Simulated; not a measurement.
Ra II, configuration [Rn] 7s1. Calculated with a radial shooting solver on a logarithmic mesh with Libxc functionals: scalar-relativistic Kohn-Sham, exchange-only B88, spin-polarised, spherical densities, point nucleus; open shells are filled with parallel spins first (spin-orbit coupling, left out, can overturn this in heavy ions).

Local quantities along the radius. ELF = 1/(1 + alpha^2) is the electron localisation function; alpha = (tau - tau_W)/tau_unif compares the Pauli kinetic energy density with that of the uniform gas (summed over spins); s = |grad rho|/(2 (3 pi^2)^(1/3) rho^(4/3)) is the reduced gradient. tau is taken from the large components.

| r (bohr) | ELF | alpha | s |
|---|---|---|---|
| 0.0006673 | 1.000 | 0.01881 | 1.170 |
| 0.000919 | 1.000 | 0.02073 | 0.9763 |
| 0.001266 | 0.999 | 0.02363 | 0.8359 |
| 0.001743 | 0.999 | 0.02813 | 0.7377 |
| 0.0024 | 0.999 | 0.03547 | 0.6741 |
| 0.003305 | 0.998 | 0.04824 | 0.6405 |
| 0.004552 | 0.995 | 0.07233 | 0.6348 |
| 0.006268 | 0.985 | 0.1228 | 0.6563 |
| 0.008701 | 0.943 | 0.2459 | 0.7022 |
| 0.01198 | 0.769 | 0.5484 | 0.7409 |
| 0.0165 | 0.435 | 1.139 | 0.6695 |
| 0.02273 | 0.347 | 1.371 | 0.4178 |
| 0.0313 | 0.581 | 0.8486 | 0.2803 |
| 0.0431 | 0.743 | 0.5877 | 0.3620 |
| 0.05935 | 0.575 | 0.8601 | 0.4745 |
| 0.08174 | 0.351 | 1.360 | 0.3196 |
| 0.1126 | 0.620 | 0.7830 | 0.2214 |
| 0.155 | 0.652 | 0.7307 | 0.4212 |
| 0.2135 | 0.297 | 1.538 | 0.3340 |
| 0.294 | 0.634 | 0.7601 | 0.1837 |
| 0.4048 | 0.651 | 0.7318 | 0.4540 |
| 0.5575 | 0.316 | 1.470 | 0.4868 |
| 0.7678 | 0.621 | 0.7816 | 0.3665 |
| 1.057 | 0.520 | 0.9611 | 0.6131 |
| 1.468 | 0.397 | 1.233 | 0.5799 |
| 2.021 | 0.691 | 0.6682 | 0.7161 |
| 2.784 | 0.478 | 1.046 | 1.236 |
| 3.833 | 0.301 | 1.525 | 1.530 |
| 5.279 | 0.859 | 0.4052 | 2.120 |
| 7.27 | 0.991 | 0.09611 | 5.239 |
| 10.01 | 0.999 | 0.03141 | 18.92 |

On this mesh the ELF has minima near r = 0.019, 0.082, 0.21, 0.56, 1.3, 3.3 bohr, which separate the shells, and maxima near 0.043 (0.74), 0.13 (0.71), 0.34 (0.72), 0.90 (0.65), 2.0 (0.69).

Self-consistent cycle (total energy in hartree, residual of the potential): 1: -24963.20746, 1e+01; 2: -24969.85930, 7e+00; 3: -24970.76506, 1e+00; 4: -24970.53978, 1e-01; 5: -24970.54881, 6e-02; 6: -24970.55548, 2e-02; 7: -24970.55560, 2e-03; 8: -24970.55560, 5e-04; 9: -24970.55560, 6e-05; 10: -24970.55560, 2e-05; 11: -24970.55560, 1e-06; 12: -24970.55560, 1e-07; 13: -24970.55560, 3e-08; 14: -24970.55560, 1e-08.

The calculation behind this took 0.34 s (wall time) on one thread of Arm Neoverse V2. The host was shared, so the time is rough.
